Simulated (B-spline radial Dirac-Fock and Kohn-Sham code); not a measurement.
# Dipole and non-dipole photoemission parameters of Ra 4s

System: neutral radium, 1s2 2s2 2p6 3s2 3p6 3d10 4s2 4p6 4d10 4f14 5s2 5p6 5d10 6s2 6p6 7s2; threshold 1208.0 eV (tabulated edge). Calculated with a radial finite-basis atomic code, using Dirac-Hartree-Slater photoionisation with a Latter tail; cross sections with all multipoles, angular parameters from the dipole term and its interference with E2.

| hν (eV) | σ (kb) | β | γ |
| --- | --- | --- | --- |
| 1486.9 | 27.4 | 1.620 | 0.912 |
| 2000 | 19.5 | 1.717 | 0.844 |
| 2500 | ? | ? | ? |
| 2810 | 12.2 | 1.781 | 0.684 |
| 3070 | 10.7 | 1.793 | 0.632 |
| 3450 | 9.03 | 1.808 | 0.559 |
| 3620 | 8.40 | 1.813 | 0.528 |
| 4310 | 6.39 | 1.830 | 0.409 |
| 5414.7 | 4.36 | 1.847 | 0.242 |
| 6000 | 3.65 | 1.854 | 0.168 |
| 9251.7 | 1.70 | 1.876 | -0.097 |
| 10300 | 1.39 | 1.880 | -0.142 |

Question: Give the values at 2500 eV.

Answer: σ = 14.4 kb, β = 1.762, γ = 0.748. For an s subshell δ is negligible.
